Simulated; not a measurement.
Computed with an electronic-structure code on PBE0-D4/def2-TZVP structures; ΔE is electronic, products minus reactants. CCSD(T)/CBS is the MP2 limit (def2-TZVPP, def2-QZVPP) plus CCSD(T) − MP2 in def2-TZVPP, frozen cores. DFT in def2-TZVPP. For Br outer-core shells are correlated without core-valence functions, which leaves a few kJ/mol of doubt a bond. Scalar relativity is left out up to krypton. One conformer a species, not always the lowest.

Reaction (redistribution): `C[O][Al]([SH])[Br]` + `C[SiH2]Cl` → `C[O][AlH][Br]` + `C[SiH](S)Cl`

`C[O][Al]([SH])[Br]`:

Z-matrix (Å, degrees):
```
C
O 1 1.401
H 1 1.094 2 109.8
H 1 1.094 2 109.8 3 118.8
H 1 1.096 2 112.3 3 -120.6
Al 2 1.671 1 136.0 3 120.4
Br 6 2.246 2 120.8 1 0.2
S 6 2.162 2 119.6 1 -179.8
H 8 1.346 6 91.4 2 -0.0
```

`C[SiH2]Cl`:

Z-matrix (Å, degrees):
```
C
Si 1 1.857
H 1 1.092 2 110.8
H 1 1.094 2 110.0 3 119.8
H 1 1.092 2 110.8 3 -120.4
Cl 2 2.062 1 109.6 3 60.1
H 2 1.483 1 111.6 3 178.7
H 2 1.483 1 111.5 3 -58.5
```

`C[O][AlH][Br]`:

```xyz
8

C     0.376    0.435   -1.163
O     0.682   -0.099    0.094
Al   -0.165   -0.572    1.456
Br   -2.413   -0.374    1.459
H     0.868    1.405   -1.284
H     0.744   -0.232   -1.948
H    -0.701    0.574   -1.305
H     0.609   -1.138    2.692
```

`C[SiH](S)Cl`:

Z-matrix (Å, degrees):
```
C
Si 1 1.855
H 1 1.092 2 110.1
H 1 1.092 2 110.6 3 -120.1
H 1 1.092 2 110.2 3 120.3
S 2 2.127 1 112.6 3 58.6
Cl 2 2.062 1 107.8 3 -178.0
H 2 1.480 1 113.1 3 -59.4
H 6 1.344 2 94.4 1 51.7
```

```tsv
level	ΔE (kJ/mol)
revPBE-D4	38.8
BLYP-D4	41.4
CAM-B3LYP	46.6
MP2/def2-SVP	50.2
```

(1) What does CCSD(T)/CBS give? (Best estimate.)

Largest T1 diagnostic among the species: 0.010.

Answers

(1) The calculation gave: +46.5 kJ/mol. The listed levels differ from it by -7.7, -5.1, 0.1, 3.7 kJ/mol.

At CCSD(T), def2-SVP lies +4.2 kJ/mol from the extrapolated value and def2-TZVPP +1.4 kJ/mol. In def2-TZVPP, CCSD(T) changes the Hartree–Fock value by −5.5 kJ/mol (the triples alone add −1.2 kJ/mol) and MP2 changes it by −6.7 kJ/mol.

CCSD(T)/CBS has its own doubt, a few kJ/mol and more with outer-core shells, so smaller differences from it don't rank the levels.

Wall times of runs on species here (8 to 9 atoms): BLYP-D4/def2-TZVPP single point (4 runs), 1.6 to 2.6 s each; PBE-D4/def2-TZVPP single point (4 runs), 1.9 to 3.4 s each; PBE0-D4/def2-TZVPP single point (4 runs), 2.5 to 4.5 s each; MP2/def2-QZVPP single point (4 runs), 15 to 22 s each; PBE0-D4/def2-TZVP relaxation (4 runs), 17 to 45 s each; PBE0-D4/def2-TZVP vibrational analysis (4 runs), 74 s to 2.3 min each. They ran on 2 to 4 threads of Arm Neoverse V2 (where recorded). Some hosts were shared with other jobs. The program was a development build.
